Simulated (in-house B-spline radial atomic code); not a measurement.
Atomic self-consistent-field run: No¹⁰⁰⁺. Computed with a B-spline radial code for spherical atoms: Dirac-Kohn-Sham BLYP, spherical fractional occupations, Fermi nucleus of rms radius 5.89892 fm.

Command:
```bash
python run_scf.py task.json out
```
Settings (nuclear radius in fm, mass in u):
```
Z                102
configuration    1s2
hamiltonian      dirac
method           b88,lyp
spin_polarised   False
nucleus          fermi
rms_radius       5.89892
atomic_mass      259.101
speed_of_light   137.035999084
```

Output (hartree, bohr):
```
 radial grid: 47 intervals, B-splines of order 8, outer radius 0.2979 bohr

 iter        energy (Eh)    residual
    1      -12352.117198    4.36e+00
    2      -12353.506965    4.85e-02
    3      -12353.507016    2.40e-02
    4      -12353.507029    1.19e-02
    5      -12353.507033    9.41e-05
    6      -12353.507033    1.67e-07

 total energy                    -12353.50703
 kinetic                           18149.2834
 electron-nucleus                 -30584.3071
 Hartree                             167.6814
 exchange-correlation                -86.1647

 first-order corrections (not in the total)
   Gaunt                            17.3820
   retardation                       0.0000
   frequency dependence              0.0000
   self-energy                      40.0826
   Uehling                         -12.5541
   Wichmann-Kroll                    0.7418
   recoil                            0.0262

 orbital      occ     eigenvalue          <r>       <r^2>       <1/r>     <1/r^2>       r_max    small
 1s1/2      2.000     -6104.1339    0.0115612  0.00019073     150.061     67471.4    0.006616  1.64e-01
```

Run time, properties included: 0.13 s on 1 thread of Arm Neoverse V1, with other jobs on the host.

For the Dirac Hamiltonian the kinetic term is c α·p + (β - 1)c².
